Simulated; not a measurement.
Program: an electronic-structure code.

The input (input.yaml):

```yaml
crystal:
  periodic: [false, false, false]
  atoms:
    - { symbol: In, position_ang: [0.085211, -0.244467, 0.1282] }
    - { symbol: Cl, position_ang: [0.069834, 0.025648, 2.433942] }
    - { symbol: O, position_ang: [1.969357, -0.344864, -0.711957] }
    - { symbol: H, position_ang: [2.160495, 0.314839, -1.439242] }
    - { symbol: O, position_ang: [-1.515678, -0.4528, -1.10027] }
    - { symbol: H, position_ang: [-2.353506, -0.08579, -0.605646] }
basis:
  gaussian: { orbitals: def2-SVP }
hamiltonian:
  xc: r2scan
md:
  timestep: 1.0
  n_steps: 25
  ensemble: NVE
  temperature: 700.0
  initial_velocities: maxwell_boltzmann
  seed: 97123
  friction: 0.5
```

Launched with:

```bash
$ dft run input.yaml --threads 1 --pin off --max-ram 2048MiB --backend cpu --events-out ev --progress --plain --runs-dir out
```

Problem. What happens when this is run?

Solution. The input was rejected before any iteration.

```
Error: YAML parse error: error: line 17 column 13: unknown variant `NVE`, expected one of nve, nve_milne, nvt_langevin, nvt_nose_hoover, npt_langevin
  --> <input>:17:13
   |
15 |   timestep: 1.0
16 |   n_steps: 25
17 |   ensemble: NVE
   |             ^ unknown variant `NVE`, expected one of nve, nve_milne, nvt_langevin, nvt_nose_hoover, npt_langevin
18 |   temperature: 700.0
19 |   initial_velocities: maxwell_boltzmann
```

The r2SCAN/def2-SVP dynamics run behind this (6 atoms in its input) lasted 0.02 s of wall time on one thread of Intel Xeon 6975P-C (Granite Rapids). The host was shared with other jobs. The program was a development build.
